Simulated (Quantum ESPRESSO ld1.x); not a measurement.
Species: Np85+. Configuration: [He] 2s2 2p4. Calculated with ld1.x of Quantum ESPRESSO 7.5: Dirac Kohn-Sham, LDA (Slater exchange, Perdew-Zunger correlation), spin-unpolarised, spherical densities, point nucleus; open shells are shared between the two j in proportion to 2j + 1.

Radial electron density D(r) = 4 pi r^2 rho(r):

r (bohr)   D(r) (e/bohr)
0.000594           11.82
0.0006487          13.31
0.000714           15.14
0.000786           17.19
0.0008583          19.30
0.0009447          21.86
0.00104            24.73
0.001136           27.64
0.00125            31.14
0.001376           35.01
0.001503           38.90
0.001654           43.53
0.001806           48.14
0.001988           53.55
0.002188           59.37
0.00239            65.05
0.00263            71.57
0.002895           78.39
0.003162           84.84
0.00348            92.00
0.003831           99.16
0.004184           105.6
0.004605           112.3
0.005069           118.6
0.005535           123.7
0.006093           128.4
0.006707           131.9
0.007324           134.0
0.008062           134.8
0.008874           134.1
0.009691           131.9
0.01067            128.2
0.01165            123.5
0.01282            117.5
0.01411            110.9
0.01541            104.9
0.01697            98.87
0.01867            94.06
0.02039            91.18
0.02245            90.06
0.02471            91.16
0.02698            93.93
0.0297             98.33
0.03269            103.3
0.0357             107.3
0.0393             110.1
0.04326            110.0
0.04724            106.8
0.052              99.56
0.05723            88.78
0.0625             76.53
0.0688             61.77
0.07513            48.18
0.08269            34.53
0.09103            23.06
0.0994             14.89
0.1094             8.524
0.1204             4.455
0.1315             2.252
0.1448            0.9646
0.1594            0.3670
0.174             0.1351
0.1916           0.03970

D(r) has 2 maxima, at r = 0.00806, 0.0412 bohr, and minima at 0.0224 bohr, inside which lie 2.28 electrons.

Timing: the run behind this took 0.57 s of wall time on one thread (processor not recorded).
